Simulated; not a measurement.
Values are calculated unless marked as measured or tabulated.
Species: Mt I. Configuration: [Rn] 5f14 6d7 7s2 (a chosen configuration; the ground configuration is not known).

Level of theory: Dirac Kohn-Sham, PBE, spin-unpolarised, spherical densities, finite nucleus; open shells fill j = l - 1/2 first; Fermi nuclear charge, rms radius 6.02 fm (estimated from 0.836 A^(1/3) + 0.57 fm) (a radial shooting solver on a logarithmic mesh with Libxc functionals).

Energy parts (eV):
| part | energy |
|---|---|
| total | -1195950.50 |
| kinetic | 1656999.61 |
| electron-nucleus | -3265731.02 |
| Hartree | 430877.86 |
| exchange-correlation | -18096.95 |

Orbitals (lengths in bohr, moments of r in powers of bohr):
orbital  occ.  eigenvalue (eV)   <1/r>
1s1/2       2        -177781.2   173.6
2s1/2       2        -35635.89   46.05
2p1/2       2        -34682.15   46.52
2p3/2       4        -25386.23   27.83
3s1/2       2        -9466.428   16.25
3p1/2       2        -9001.903   16.27
3p3/2       4        -6768.929   11.30
3d3/2       4        -6038.173   11.20
3d5/2       6        -5643.386   10.41
4s1/2       2        -2654.481   6.933
4p1/2       2        -2429.072   6.852
4p3/2       4        -1800.192   5.158
4d3/2       4        -1447.893   4.990
4d5/2       6        -1343.354   4.710
4f5/2       6        -880.1875   4.492
4f7/2       8        -849.7984   4.388
5s1/2       2        -663.3965   3.190
5p1/2       2        -564.3883   3.086
5p3/2       4        -388.8011   2.429
5d3/2       4        -244.2723   2.221
5d5/2       6        -219.0293   2.106
6s1/2       2        -110.5330   1.386
6p1/2       2         -76.6881   1.270
5f5/2       6         -51.4829   1.700
5f7/2       8         -46.5722   1.654
6p3/2       4         -43.3324  0.9829
7s1/2       2          -7.9911  0.4716
6d3/2       4          -7.0461  0.6872
6d5/2       3          -4.8729  0.6254
7p1/2       0          -2.4438  0.3474

The highest occupied level is 6d5/2 at -4.873 eV. The density falls to 0.001 e/bohr^3 at r = 4.55 bohr.

Time and hardware: the run behind this took 0.17 s on one thread (processor not recorded).
